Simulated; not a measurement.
The mendelevium ion Md+, configuration [Rn] 5f13 6d1 (not the ground configuration).

Calculated with a radial shooting solver on a logarithmic mesh with Libxc functionals: scalar-relativistic Kohn-Sham, PBE, spin-polarised, spherical densities, point nucleus; open shells are filled with parallel spins first (spin-orbit coupling, left out, can overturn this in heavy ions).

Energy parts (eV):
part                       energy
total                  -970184.82
kinetic                1199839.88
electron-nucleus      -2510259.93
Hartree                 355512.00
exchange-correlation    -15276.78

Orbitals (lengths in bohr, moments of r in powers of bohr; r(max) is where P^2 peaks; r(90%) holds 90 % of the orbital's charge):
| orbital | occ. | eigenvalue (eV) | r(90%) | r(max) | <1/r> |
|---|---|---|---|---|---|
| 1s down | 1 | -146698.9 | 0.0221 | 0.006740 | 148.2 |
| 1s up | 1 | -146698.9 | 0.0221 | 0.006740 | 148.2 |
| 2s up | 1 | -28466.40 | 0.0776 | 0.04142 | 34.91 |
| 2s down | 1 | -28466.39 | 0.0776 | 0.04142 | 34.91 |
| 2p up | 3 | -22700.50 | 0.0779 | 0.03660 | 27.27 |
| 2p down | 3 | -22700.49 | 0.0779 | 0.03660 | 27.27 |
| 3s up | 1 | -7396.139 | 0.188 | 0.1182 | 12.70 |
| 3s down | 1 | -7395.996 | 0.188 | 0.1182 | 12.70 |
| 3p up | 3 | -5831.422 | 0.202 | 0.1237 | 10.60 |
| 3p down | 3 | -5831.268 | 0.202 | 0.1237 | 10.60 |
| 3d up | 5 | -4681.645 | 0.190 | 0.1016 | 9.712 |
| 3d down | 5 | -4681.519 | 0.190 | 0.1016 | 9.712 |
| 4s up | 1 | -1985.190 | 0.392 | 0.2622 | 5.563 |
| 4s down | 1 | -1985.095 | 0.392 | 0.2622 | 5.563 |
| 4p up | 3 | -1477.065 | 0.433 | 0.2855 | 4.740 |
| 4p down | 3 | -1476.987 | 0.433 | 0.2855 | 4.740 |
| 4d up | 5 | -1038.887 | 0.457 | 0.2879 | 4.272 |
| 4d down | 5 | -1038.798 | 0.457 | 0.2879 | 4.272 |
| 4f up | 7 | -598.6213 | 0.459 | 0.2458 | 3.933 |
| 4f down | 7 | -598.4813 | 0.459 | 0.2458 | 3.933 |
| 5s up | 1 | -461.5990 | 0.782 | 0.5324 | 2.578 |
| 5s down | 1 | -461.1713 | 0.782 | 0.5323 | 2.579 |
| 5p up | 3 | -298.5234 | 0.897 | 0.5983 | 2.176 |
| 5p down | 3 | -297.9866 | 0.897 | 0.5982 | 2.177 |
| 5d up | 5 | -147.8776 | 1.06 | 0.6661 | 1.829 |
| 5d down | 5 | -147.2684 | 1.06 | 0.6659 | 1.829 |
| 6s up | 1 | -68.3778 | 1.75 | 1.116 | 1.084 |
| 6s down | 1 | -67.7491 | 1.75 | 1.116 | 1.084 |
| 6p up | 3 | -31.6845 | 2.32 | 1.375 | 0.8135 |
| 6p down | 3 | -31.0285 | 2.31 | 1.375 | 0.8146 |
| 5f up | 7 | -11.7790 | 1.76 | 0.8040 | 1.244 |
| 5f down | 6 | -11.1172 | 1.76 | 0.8037 | 1.245 |
| 6d up | 1 | -5.9442 | 5.06 | 2.260 | 0.4122 |
| 6d down | 0 | -5.1771 | 4.95 | 2.249 | 0.4168 |

The highest occupied level is 6d up at -5.944 eV. Spin moment in Bohr magnetons: 2. The density falls to 0.001 e/bohr^3 at r = 4.09 bohr.

Time and hardware: the calculation behind this needed 0.39 s of wall time on one thread (processor not recorded).
